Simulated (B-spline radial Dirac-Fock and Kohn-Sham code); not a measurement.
**Kohn-Sham estimates against Dirac-Fock for the levels of Bk³⁺**

System: berkelium as Bk³⁺ in the configuration [Rn] 5f6 6d2 (an excited configuration).

The density-functional columns are spherical, spin-unpolarised Dirac-Kohn-Sham results without Breit or QED terms: −ε is minus the orbital energy of the initial state and ΔSCF the difference of two total energies. The reference in the last column comes from multi-electron Dirac-Fock with separately optimised hole states, Breit and Lamb-shift corrections added in first order. All numbers are from a radial B-spline solver, in eV; a selection of levels is shown. The Kohn-Sham columns are given as differences from the reference. For the 1s level of heavy atoms much of the gap between ΔSCF and the reference is the Breit and QED part, -888.3 eV here; for other levels the error of the functional can be larger.

| level | PBE −ε − DF | PBE ΔSCF − DF | Dirac-Fock |
| --- | --- | --- | --- |
| 1s | +141.7 | +988.4 | 131597.4 |
| 2s | -170.3 | -6.5 | 25315.4 |
| 2p1/2 | -94.0 | +123.1 | 24419.3 |
| 2p3/2 | -154.1 | +7.9 | 19483.5 |
| 3s | -119.3 | -69.3 | 6604.1 |
| 3p1/2 | -94.3 | -39.6 | 6197.7 |
| 3p3/2 | -98.9 | -53.1 | 5035.2 |
| 3d3/2 | -74.1 | -18.5 | 4405.2 |
| 3d5/2 | -77.8 | -25.1 | 4179.6 |
| 4s | -72.7 | -50.2 | 1805.1 |
| 4p1/2 | -62.2 | -39.5 | 1618.3 |
| 4p3/2 | -60.7 | -40.4 | 1304.4 |
| 4d3/2 | -45.9 | -25.4 | 1009.4 |
| 4d5/2 | -45.7 | -25.7 | 952.8 |
| 4f5/2 | -24.3 | -3.3 | 562.5 |
| 4f7/2 | -24.8 | -4.0 | 547.6 |
| 5s | -30.0 | -18.2 | 454.2 |
| 5p1/2 | -24.0 | -12.5 | 376.7 |
| 5p3/2 | -24.8 | -14.2 | 298.5 |
| 5d3/2 | -13.5 | -3.6 | 181.7 |
| 5d5/2 | -13.5 | -3.8 | 169.8 |
| 5f | -5.6 | +2.4 | 45.95 |
| 6s | -10.2 | -3.0 | 99.41 |
| 6p1/2 | -6.3 | +0.5 | 73.27 |
| 6p3/2 | -5.8 | +0.5 | 58.46 |
| 6d | -3.7 | +1.2 | 30.03 |

Values without a named source are computed, but for edge energies of neutral atoms, which are taken from tables.
